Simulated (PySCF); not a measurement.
Cartesian coordinates in Å; atom numbers follow the order of the lines, from 1:
```xyz
25

Ti   -0.227   -0.208   -0.022
N    -0.124   -0.452    2.171
C    -1.322    0.086    2.811
C     1.116    0.110    2.702
H    -0.109   -1.469    2.251
H    -2.213   -0.390    2.378
H    -1.374    1.162    2.597
H    -1.308   -0.072    3.903
H     1.197   -0.040    3.793
H     1.972   -0.353    2.196
H     1.131    1.186    2.478
N    -0.271    0.067   -2.211
C     0.322   -1.085   -2.885
C     0.339    1.339   -2.589
H    -1.277    0.094   -2.382
H    -0.200   -1.999   -2.572
H     1.370   -1.168   -2.567
H     0.275   -0.986   -3.983
H     0.298    1.504   -3.679
H    -0.174    2.157   -2.067
H     1.386    1.330   -2.258
F     1.549   -0.186   -0.347
F    -2.010   -0.186   -0.283
F    -0.224    1.532    0.454
F    -0.232   -2.009    0.079
```

Computational details: shielding tensors at B3LYP/pcSseg-1 (pcSseg-2 on Ti) (GIAO), coordinates at the PBE0-D3(BJ)/def2-SVP level, in PySCF (in vacuum, single conformer, averaged over atoms made equivalent by symmetry, fast rotation or ring inversion, non-relativistic).

Scale: ¹³C (σ = 179.24 ppm), ¹H (σ = 31.38 ppm) vs TMS; ⁴⁹Ti (σ = -1001.30 ppm) vs TiCl4; ¹⁵N (σ = 263.54 ppm) against NH3; CFCl3 for ¹⁹F (σ = 171.94 ppm) (reference shieldings calculated alike).

```tsv
atoms	nucleus	count	δ (ppm)
H6/H7/H8/H9/H10/H11/H16/H17/H18/H19/H20/H21	¹H	12	2.62
N2/N12	¹⁵N	2	?
C3/C4/C13/C14	¹³C	4	40.0
F22/F23/F24/F25	¹⁹F	4	231.1
H5/H15	¹H	2	?
Ti1	⁴⁹Ti	1	-983
```

Problem. Estimate the values marked ?.

Solution. 
- H5/H15: 2.51 ppm, hydrogen on a nitrogen bonded to 2 C, Ti
- N2/N12: 72.2 ppm, nitrogen bonded to 2 C, Ti, H

The OH or NH signal is concentration- and solvent-dependent in practice; the value given is the gas-phase one. Shifts are as computed, not scaled to solution data. Of 1313 compounds with measured shifts, 239 miss one by over three times the rms of a fit or turn the order of signals round; such compounds aren't used in these exercises. Unscaled 19F shifts against computed CFCl3 carry errors that often reach 10 to 50 ppm. Experimental scales use liquid or dissolved standards, which lie at an offset from isolated NH3 (liquid NH3: subtract about 20 ppm).

The B3LYP/pcSseg-1 Ti:pcSseg-2 NMR shielding run behind this (25 atoms in its input) needed 39 s of wall time on 2 threads of AMD EPYC 9R45, with a peak memory of 2.8 GiB. The host was shared with other jobs, which can slow a run.
